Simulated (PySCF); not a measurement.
hydronium (H3O), SMILES [OH3+], charge +1. Heavy atoms are numbered as in [OH3+:1]. Hydrogens are named by the atom that carries them.

Geometry: PBE0-D3(BJ)/def2-TZVPD.

Calculation: HF/def2-TZVPD run with PySCF.

Mulliken values depend strongly on the basis, most of all with diffuse functions as here. ESP charges are fitted to the potential on shells at 1.4 to 2.0 van der Waals radii. Atomic charges (e), one atom of each kind:

| atom | meta-Löwdin | Mulliken | IAO | ESP fit |
|---|---|---|---|---|
| O1 (OH3) | -0.38 | -0.48 | -0.46 | -0.49 |
| H on O1 | 0.46 | 0.49 | 0.49 | 0.50 |
